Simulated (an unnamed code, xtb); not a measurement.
Species: AlN (charge 0, triplet). SMILES: [N]=[Al]

Atoms: Al1, N2. Bonds: Al1-N2.

Optimised bond lengths (Å) and angles (degrees) at several levels: GFN-FF with xtb; B3LYP-D3(BJ)/def2-TZVP with the unnamed code; MP2/def2-TZVP with the unnamed code.

| coordinate | GFN-FF | B3LYP-D3(BJ)/def2-TZVP | MP2/def2-TZVP |
|---|---|---|---|
| Al1-N2 | 1.771 | [?] | 1.940 |

The MP2 entry rests on an unrestricted Hartree–Fock reference that breaks the molecule's axial symmetry (a dipole component of 0.61 D across the bond). The unrestricted B3LYP solution has its dipole along the bond, so these two columns do not describe the same electronic solution.

Problem. Some entries are withheld; supply them.

Solution. 
- Al1-N2, B3LYP-D3(BJ)/def2-TZVP: 1.792
